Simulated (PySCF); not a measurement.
## NQR parameters of InMe2(malonaldehydate), C$_{5}$H$_{9}$InO$_{2}$

Geometry (Å), atoms numbered from 1 in this order:
```xyz
17

In    0.847   -0.022    0.613
C     0.240   -0.057    2.670
H    -0.848    0.088    2.724
H     0.737    0.738    3.244
H     0.493   -1.027    3.122
C     2.603   -0.049   -0.620
H     2.299   -0.159   -1.671
H     3.261   -0.886   -0.347
H     3.163    0.890   -0.508
O    -0.438    1.510   -0.318
C    -1.446    1.301   -1.043
C    -1.998    0.074   -1.433
C    -1.511   -1.189   -1.069
O    -0.517   -1.466   -0.348
H    -1.961    2.209   -1.419
H    -2.882    0.104   -2.072
H    -2.072   -2.060   -1.465
```

Level of theory for the field gradients with picture change: PBE0/pcSseg-1 (x2c-TZVPall-2c with s functions decontracted on In), two-component X2C with spin–orbit coupling (screened-nuclear two-electron part), gas phase, Gaussian nuclear model, structure from PBE0-D3(BJ)/def2-SVP (PySCF 2.14.0).

Quadrupole moments (barn): 115In 0.77, 17O -0.02558.

Task: Give Vzz, the asymmetry η and eQq/h.

Result: 
```
nucleus    atoms  Vzz (au)     η  eQq/h (MHz)
  115In      In1    -4.957  0.57       -896.7
    17O  O10/O14    -1.349  0.60         8.11
```

Task: What do the heavy atoms' gradients become without picture change?

Result: 
| atoms | with picture change | without |
| --- | --- | --- |
| In1 | -4.957 | -5.495 |

Vzz in au. Without picture change the untransformed operator acts on decoupled orbitals, whose amplitude near the nucleus is too large.

The PySCF run behind this (17 atoms in its input) took 5.1 min of wall time on one thread of Arm Neoverse V1, with a peak memory of 1.7 GiB. The host was shared, so the time is rough.
